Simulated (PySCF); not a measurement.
A PySCF script (with the pyscf-properties extension) for the NMR shieldings of SMILES C#[C][GeH2][O]CC=C, C5H8GeO, on a GFN2-xTB geometry:

```python
import basis_set_exchange as bse
import numpy as np
from pyscf import gto, dft
from pyscf.prop import nmr

atoms = """
C     2.604247   -1.279341    2.235796
C     2.449888   -0.864066    1.117333
Ge    2.113903   -0.196170   -0.638805
O     0.403580   -0.250225   -0.983104
C    -0.628378    0.360043   -0.233184
C    -1.942620    0.037378   -0.872572
C    -3.015683   -0.355761   -0.214086
H     2.759938   -1.645172    3.211462
H     2.630817    1.222643   -0.706393
H     2.630772   -1.091965   -1.712577
H    -0.611761    0.010243    0.806300
H    -0.491698    1.452276   -0.225048
H    -1.950050    0.140618   -1.948852
H    -3.012598   -0.472761    0.857337
H    -3.944770   -0.565407   -0.715519
"""
names = dict.fromkeys(["C", "Ge", "O", "H"], "pcSseg-1")
basis = {el: gto.basis.parse(bse.get_basis(n, elements=[el], fmt="nwchem")) for el, n in names.items()}
mol = gto.M(atom=atoms, basis=basis, charge=0, verbose=0)
mf = dft.RKS(mol, xc="PBE0")
mf.grids.level = 2
mf.grids.alignment = dft.numint.BLKSIZE   # the property module wants whole blocks of grid points
mf.conv_tol = 1e-9
mf.kernel()

calc = nmr.RKS(mf)   # GIAO
C = mf.mo_coeff
Co = C[:, mf.mo_occ > 0]
resp = mf.gen_response(singlet=True, hermi=2)
def vind(x):   # induced exchange potential for any number of trial vectors
    d = np.einsum("pi,xij,qj->xpq", C, 2 * x.reshape(-1, C.shape[1], Co.shape[1]), Co, optimize=True)
    return np.einsum("xpq,pi,qj->xij", resp(d - d.transpose(0, 2, 1)), C, Co, optimize=True).ravel()
mo1, _ = nmr.rhf.solve_mo1(calc, with_cphf=vind)
sigma = calc.kernel(mo1)
for i, s in enumerate(sigma):   # ppm
    print("%2d %-2s %9.2f" % (i, mol.atom_pure_symbol(i), np.trace(s) / 3))
```

Q: What are the results?

A: 
```
 0 C      83.05
 1 C     100.48
 2 Ge   1415.12
 3 O     312.11
 4 C     114.00
 5 C      38.34
 6 C      66.55
 7 H      29.75
 8 H      26.50
 9 H      26.80
10 H      27.30
11 H      27.15
12 H      25.29
13 H      26.27
14 H      26.37
```

These numbers come from an equivalent density-fitted implementation of the same equations, which agrees with the script to about 0.01 ppm for H and up to a few tenths of a ppm for heavy atoms, so last digits may differ.

Relativistic effects, spin–orbit coupling among them, are left out; they matter for Ge and for the light atoms bonded to it.

Size and cost of the density-fitted run: 183 basis functions, 48 s wall time on 1 thread of an Arm Neoverse N1, shared host; peak memory 0.77 GiB.
